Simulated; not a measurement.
Calculated with an electronic-structure code (gas phase, PBE0-D4/def2-TZVP geometries, no zero-point term in ΔE). CCSD(T)/CBS is the MP2 limit (def2-TZVPP, def2-QZVPP) plus CCSD(T) − MP2 in def2-TZVPP, frozen cores. def2 core potentials past Kr. For Te outer-core shells are correlated without core-valence functions, which leaves a few kJ/mol of doubt a bond. Each species was taken in one conformer, which may not be the lowest.

`C[Te][Te]C` + `BC(C)=N` → `B[Te]C` + `C[Te]C(C)=N`  (redistribution)

| level | ΔE (kJ/mol) |
| --- | --- |
| MP2/CBS(def2) | 10.6 |
| CCSD/CBS(def2) | 18.0 |

Question: What does CCSD(T)/CBS give? (Estimate.)

Answer: the program gave: +11.5 kJ/mol. The listed levels differ from it by -0.9, 6.5 kJ/mol.

Largest T1 diagnostic among the species: 0.015.

In def2-TZVPP, CCSD(T) changes the Hartree–Fock value by −39.7 kJ/mol (the triples alone add −6.6 kJ/mol) and MP2 changes it by −40.5 kJ/mol. From PBE to PBE0 (25 % exact exchange), in def2-TZVPP and without D4, ΔE moves by +5.7 kJ/mol.

CCSD(T)/CBS has its own doubt, a few kJ/mol and more with outer-core shells, so smaller differences from it don't rank the levels.

Wall times of runs on species here (8 to 12 atoms): PBE0-D4/def2-TZVPP single point (4 runs), 1.7 to 19 s each; CCSD(T)/def2-TZVPP single point (4 runs), 27 s to 16 min each. They ran on 2 to 4 threads of various AMD EPYC, Arm Neoverse and Intel Xeon processors. The hosts were shared with other jobs. The program was a development build.
